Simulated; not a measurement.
Calculated with an electronic-structure code (gas phase, PBE0-D4/def2-TZVP geometries, no zero-point term in ΔE). CBS: MP2 limit from def2 TZ/QZ plus the TZ coupled-cluster correction, frozen cores. Functionals use def2-TZVPP. B3LYP here is the variant with VWN-RPA as its local correlation; programs differ in this. One conformer a species, not always the lowest.

Consider the redistribution: `C#[C][Al]([CH3])[NH]C` + `CB(Cl)Cl` → `C#[C][Al]([CH3])[CH3]` + `CNB(Cl)Cl`.

```json
{"level": "PBE-D4", "ΔE (kJ/mol)": "-28.8", "difference from CCSD(T)/CBS": "-2.9"}
{"level": "r2SCAN-D4", "ΔE (kJ/mol)": "-25.8", "difference from CCSD(T)/CBS": "0.1"}
{"level": "ωB97X-V", "ΔE (kJ/mol)": "-26.4", "difference from CCSD(T)/CBS": "-0.5"}
{"level": "B2PLYP", "ΔE (kJ/mol)": "-25.4", "difference from CCSD(T)/CBS": "0.5"}
{"level": "PBE0", "ΔE (kJ/mol)": "-30.0", "difference from CCSD(T)/CBS": "-4.1"}
{"level": "B3LYP", "ΔE (kJ/mol)": "-26.4", "difference from CCSD(T)/CBS": "-0.5"}
{"level": "MP2/def2-TZVPP", "ΔE (kJ/mol)": "-25.6", "difference from CCSD(T)/CBS": "0.3"}
{"level": "MP2/def2-QZVPP", "ΔE (kJ/mol)": "-26.2", "difference from CCSD(T)/CBS": "-0.3"}
{"level": "SCS-MP2/def2-QZVPP", "ΔE (kJ/mol)": "-24.6", "difference from CCSD(T)/CBS": "1.3"}
{"level": "HF/CBS(def2)", "ΔE (kJ/mol)": "-22.7", "difference from CCSD(T)/CBS": "3.2"}
{"level": "CCSD(T)/CBS", "ΔE (kJ/mol)": "-25.9", "difference from CCSD(T)/CBS": "0"}
```

Largest T1 diagnostic among the species: 0.012.

CCSD(T)/CBS has its own doubt, a few kJ/mol and more with outer-core shells, so smaller differences from it don't rank the levels.

Wall-clock times of runs on species here (7 to 14 atoms): PBE-D4/def2-TZVPP single point (4 runs), 1.4 to 3.5 s each; r2SCAN-D4/def2-TZVPP single point (4 runs), 2.9 to 6.5 s each; PBE0-D4/def2-TZVP relaxation (4 runs), 16 to 51 s each; CCSD(T)/def2-TZVPP single point (4 runs), 28 s to 21 min each. They ran on 4 threads of Arm Neoverse V1 or Arm Neoverse V2. The hosts were shared with other jobs. The program was a development build.
